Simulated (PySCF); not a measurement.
Species: C₉H₇BCl₂.
Structure used (PBE0-D3(BJ)/def2-SVP), in Å, numbered top down from 1:
```xyz
19
C9H7BCl2 angstrom
Cl     6.4674    3.5621    1.4318
B      6.5641    1.8721    0.9621
Cl     8.1785    1.1827    0.8192
C      5.3178    1.0081    0.6911
C      5.4091   -0.3158    0.3810
C      4.0666   -0.9351    0.1839
C      3.1293    0.2120    0.4173
C      1.7420    0.2527    0.3722
C      1.0956    1.4634    0.6301
C      1.8363    2.6095    0.9266
C      3.2302    2.5744    0.9739
C      3.8819    1.3663    0.7183
H      6.3478   -0.8654    0.2883
H      3.9028   -1.7727    0.8869
H      3.9679   -1.3713   -0.8274
H      1.1631   -0.6449    0.1393
H      0.0046    1.5145    0.5995
H      1.3167    3.5500    1.1255
H      3.7975    3.4757    1.2074
```

All values: PBE0/pcSseg-1 (PySCF, non-relativistic), on one gas-phase PBE0-D3(BJ)/def2-SVP geometry that isn't relaxed in the solvent. The solvent is an IEF-PCM continuum (Bondi radii, 1.10 Å for H, scaled by 1.2). Only the electrostatic response of the medium enters.

Gas phase at PBE0/pcSseg-1: HOMO -6.79 eV, LUMO -2.17 eV, dipole 2.85 D.

Task: What does the continuum do to the energy, the frontier levels and the dipole at PBE0/pcSseg-1 in benzene and dichloromethane?

Result: 
| solvent | ε | E(solvent) − E(gas) (kcal/mol) | polarisation term (kcal/mol) | distortion of the solute (kcal/mol) | HOMO (eV) | LUMO (eV) | dipole (D) |
| --- | --- | --- | --- | --- | --- | --- | --- |
| benzene | 2.271 | -1.85 | -1.99 | 0.14 | -6.75 | -2.12 | 3.30 |
| dichloromethane | 8.93 | -3.67 | -4.25 | 0.58 | -6.75 | -2.10 | 3.75 |

Polarisation term: ½ Σ q·V over the induced surface charges. Distortion: the rise of the solute's own energy as its density leaves the gas-phase optimum. From benzene to dichloromethane the lowering changes by a factor 1.99, Onsager's factor (ε − 1)/(2ε + 1) by 1.83 and ε itself by 3.9.

Task: Which radius a makes the point-dipole formula ΔE = −[(ε − 1)/(2ε + 1)]·μ²/a³ give the value in dichloromethane, with the gas-phase dipole?

Result: μ = 1.122 au and |ΔE| = 0.00584 Eh give a = 2.38 Å; the farthest nucleus lies 4.43 Å from the centroid of the nuclei, so such a sphere wouldn't even hold the nuclei. The formula assumes a rigid point dipole at the centre of a sphere.

Task: Give the dipole vector in the frame of the coordinates (D, pointing from negative to positive charge), gas and dichloromethane.

Result: Gas (-1.74, -2.18, -0.60), solvent (-2.04, -3.04, -0.82). Its length changes by +32 % and its direction by 5°.

Task: Which Mulliken charges (PBE0/pcSseg-1) respond most in benzene (means over atoms taken as equivalent)?

Result: 
| atoms | environment | gas (e) | solvent (e) | change |
| --- | --- | --- | --- | --- |
| H14/H15 | methylene hydrogen | +0.172 | +0.180 | +0.008 |
| H16 | aromatic hydrogen | +0.068 | +0.075 | +0.007 |
| C10 | aromatic CH carbon | -0.073 | -0.081 | -0.008 |
| C9 | aromatic CH carbon | -0.073 | -0.080 | -0.007 |
| C11 | aromatic CH carbon | -0.048 | -0.055 | -0.007 |
| Cl1/Cl3 | chlorine bonded to B | -0.208 | -0.215 | -0.007 |

Task: How do the nuclear quadrupole coupling constants eQVzz/h respond in benzene?

Result: 
```tsv
nucleus	Q (barn)	gas (MHz)	solvent (MHz)	η gas	η solvent
35Cl at Cl1	-0.0817	-41.83	-41.71	0.62	0.61
11B at B2	0.04059	3.16	3.15	0.79	0.81
35Cl at Cl3	-0.0817	-42.78	-42.66	0.52	0.51
```

Run times: 3 timed runs behind this (PBE0/pcSseg-1 NMR shielding; inputs of 19 atoms) needed 57 to 72 s of wall time each, on one thread of Arm Neoverse V1. The hosts were shared with other jobs.
